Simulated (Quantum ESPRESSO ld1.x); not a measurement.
Results of a calculation; reference values are marked as such.
All-electron atom: Lr LXXIII in [Ar] 3d10 4s2 4p1. Level of theory: scalar-relativistic Kohn-Sham, LDA (Slater exchange, Perdew-Wang correlation), spin-polarised, spherical densities, point nucleus; open shells are filled with parallel spins first (ld1.x of Quantum ESPRESSO 7.5).

Normalised radial functions P(r) = r R(r), r in bohr:

r	4s down
0.0004873	0.3251
0.0006928	0.3982
0.0009851	0.4817
0.001401	0.5717
0.001992	0.6596
0.002832	0.7287
0.004059	0.7501
0.005772	0.6794
0.008207	0.4665
0.01167	0.0746
0.01659	-0.4641
0.02359	-0.9649
0.03355	-1.0513
0.0477	-0.3476
0.06783	0.9399
0.09645	1.5415
0.1382	0.1233
0.1966	-2.0479
0.2795	-2.2176
0.3974	-0.8151
0.5651	-0.0906
0.8035	-0.0021

4s down: eigenvalue -6193.7 eV, 3 radial nodes at r = 0.0123, 0.0528, 0.141 bohr, <r> = 0.240 bohr, 90 % of the charge inside 0.340 bohr.

Cost: the calculation behind this took 1.9 s (wall time) on one thread (processor not recorded).
